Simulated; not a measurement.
The numbers below are computed, except where a source is named.
Lv, 116 electrons, occupied as [Rn] 5f14 6d10 7s2 7p4 (a chosen configuration; the ground configuration is not known). Code: a radial shooting solver on a logarithmic mesh with Libxc functionals. Model: scalar-relativistic Kohn-Sham, PBE, spin-polarised, spherical densities, finite nucleus; open shells are filled with parallel spins first (spin-orbit coupling, left out, can overturn this in heavy ions); Fermi nuclear charge, rms radius 6.12 fm (estimated from 0.836 A^(1/3) + 0.57 fm); hard spherical wall at 7 bohr.

Normalised radial functions P(r) = r R(r), r in bohr:

r	6d up	7s up	7p down
0.001278	0.0001	0.0783	0.0034
0.001733	0.0002	0.0848	0.0054
0.002348	0.0004	0.0883	0.0084
0.003208	0.0008	0.0864	0.0130
0.004348	0.0017	0.0764	0.0198
0.00594	0.0038	0.0545	0.0296
0.00805	0.0079	0.0195	0.0425
0.011	0.0167	-0.0292	0.0583
0.0149	0.0333	-0.0808	0.0733
0.02036	0.0643	-0.1181	0.0811
0.0276	0.1136	-0.1105	0.0698
0.0374	0.1811	-0.0376	0.0291
0.05109	0.2482	0.0865	-0.0407
0.06925	0.2581	0.1676	-0.1008
0.0946	0.1370	0.0909	-0.0884
0.1282	-0.1165	-0.1229	0.0243
0.1752	-0.3414	-0.2215	0.1411
0.2374	-0.2439	0.0160	0.0823
0.3243	0.2082	0.3034	-0.1330
0.4395	0.5156	0.1092	-0.1860
0.5957	0.2124	-0.3635	0.0687
0.8138	-0.5085	-0.3508	0.3088
1.103	-0.9575	0.2567	0.1605
1.507	-0.8730	0.7914	-0.2730
2.042	-0.5170	0.7927	-0.5999
2.79	-0.2045	0.4641	-0.6443
3.781	-0.0544	0.1718	-0.4719
5.165	-0.0081	0.0352	-0.2252
7	0.0000	0.0000	0.0000

6d up: eigenvalue -25.800 eV, 3 radial nodes at r = 0.113, 0.285, 0.657 bohr, <r> = 1.41 bohr, 90 % of the charge inside 2.07 bohr. 7s up: eigenvalue -21.178 eV, 6 radial nodes at r = 0.00920, 0.0414, 0.109, 0.234, 0.471, 0.986 bohr, <r> = 1.97 bohr, 90 % of the charge inside 2.83 bohr. 7p down: eigenvalue -3.976 eV, 5 radial nodes at r = 0.0430, 0.122, 0.269, 0.559, 1.25 bohr, <r> = 2.94 bohr, 90 % of the charge inside 4.34 bohr.

Cost: the run behind this took 0.49 s of wall time on one thread (processor not recorded).
